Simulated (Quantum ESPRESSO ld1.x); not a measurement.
All-electron atom: U67+ in [Ar] 3d7.

Calculated with ld1.x of Quantum ESPRESSO 7.5: scalar-relativistic Kohn-Sham, LDA (Slater exchange, Perdew-Zunger correlation), spin-polarised, spherical densities, point nucleus; open shells are filled with parallel spins first.

Energy parts (eV):
total: -638894.7
kinetic: 770639.8
electron-nucleus: -1485536.8
Hartree: 83539.6
exchange-correlation: -7537.2

Orbitals (lengths in bohr, moments of r in powers of bohr; <r^-3> diverges for s and p1/2; r(max) is where P^2 peaks):
| orbital | occ. | eigenvalue (eV) | <r^-3> | <r^2> | r(max) | <r> |
|---|---|---|---|---|---|---|
| 1s up | 1 | -120802 | - | 0.0002614 | 0.0081 | 0.01364 |
| 1s down | 1 | -120802 | - | 0.0002614 | 0.0081 | 0.01364 |
| 2s up | 1 | -26369.0 | - | 0.003879 | 0.048 | 0.05710 |
| 2s down | 1 | -26352.0 | - | 0.003876 | 0.048 | 0.05707 |
| 2p up | 3 | -22702.0 | 47900 | 0.003460 | 0.041 | 0.05316 |
| 2p down | 3 | -22687.2 | 47960 | 0.003457 | 0.041 | 0.05313 |
| 3s up | 1 | -9777.05 | - | 0.02347 | 0.134 | 0.1433 |
| 3s down | 1 | -9756.82 | - | 0.02351 | 0.134 | 0.1434 |
| 3p up | 3 | -8739.15 | 12660 | 0.02464 | 0.136 | 0.1459 |
| 3p down | 3 | -8719.56 | 12620 | 0.02469 | 0.136 | 0.1460 |
| 3d up | 5 | -7926.88 | 1428 | 0.01993 | 0.110 | 0.1312 |
| 3d down | 2 | -7902.90 | 1425 | 0.01998 | 0.110 | 0.1313 |
| 4s up | 0 | -4977.97 | - | 0.08623 | 0.278 | 0.2767 |
| 4s down | 0 | -4970.58 | - | 0.08643 | 0.278 | 0.2770 |
| 4p up | 0 | -4574.80 | 4797 | 0.09312 | 0.287 | 0.2865 |
| 4p down | 0 | -4567.85 | 4782 | 0.09336 | 0.289 | 0.2869 |

The highest occupied level is 3d down at -7902.9 eV. For comparison, the ionisation energy in NIST's Atomic Spectra Database is 7910 eV (theoretical). In exact Kohn-Sham theory the highest level is minus the ionisation energy; the functional's error, spin-orbit coupling or QED terms that a run lacks, the filling of open shells and the uncertainty of a tabulated value can all part the two. The density falls to 0.001 e/bohr^3 at r = 0.50 bohr. Summed over all electrons, <r^2> = 0.3636 bohr^2, which gives a Langevin (diamagnetic) susceptibility term of -0.288 x 10^-6 cm^3/mol.

Beside tabulated values, note that scalar-relativistic runs lack spin-orbit coupling.

The calculation behind this took 0.66 s of wall time on one thread (processor not recorded).
